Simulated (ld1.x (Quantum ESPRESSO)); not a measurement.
**Rh (Z = 45): RRKJ pseudisation with LDA (PZ), scalar-relativistic reference atom.**

Rh, norm-conserving RRKJ (Kleinman–Bylander form), made with ld1.x (Quantum ESPRESSO) 7.5 (LDA (PZ), scalar-relativistic). Core [Ar] 3d10, reference 4s2 4p6 4d8 5s0 5p0 (charge +1). Waves: 4s (bound): rc 1.70 bohr; 4p (bound): rc 1.30 bohr; 4d (bound): rc 2.00 bohr. Local part: all-electron potential smoothed inside 1.45 bohr (lloc = -1). Core correction: a·sin(br)/r model core inside 0.90 bohr. rho0 = 0.02.

All-electron outer shells of the reference configuration (LDA (PZ), scalar-relativistic, ld1.x):

| shell | level (eV) | outermost node (bohr) | outermost maximum (bohr) |
| --- | --- | --- | --- |
| 3d | -308.65 | – | 0.29 |
| 4s | -90.31 | 0.47 | 0.88 |
| 4p | -58.32 | 0.47 | 0.94 |
| 4d | -13.85 | 0.46 | 1.15 |
| 5s | -11.12 | 1.19 | 2.51 |
| 5p | -6.34 | 1.34 | 3.14 |

Results:

```
Cutoffs needed           : 80 Ry and 140 Ry (the cutoffs (Ry, on a coarse ladder) from which the occupation-weighted sum of valence levels, in a spherical-Bessel basis at the reference potential, stays within 10 and 1 mRy of its value at 400 Ry)
Ghost test               : no extra level below or beside the all-electron valence levels (s, p, d, f tested) (spherical-Bessel basis up to 400 Ry, 20 bohr box)
Largest excitation error : -332 meV (all-electron minus pseudo) for 4s1 4p6 4d8 5s1 5p0, out of 7 test configurations
```

Generation and tests took about 3.6 s on one core of a shared server CPU.
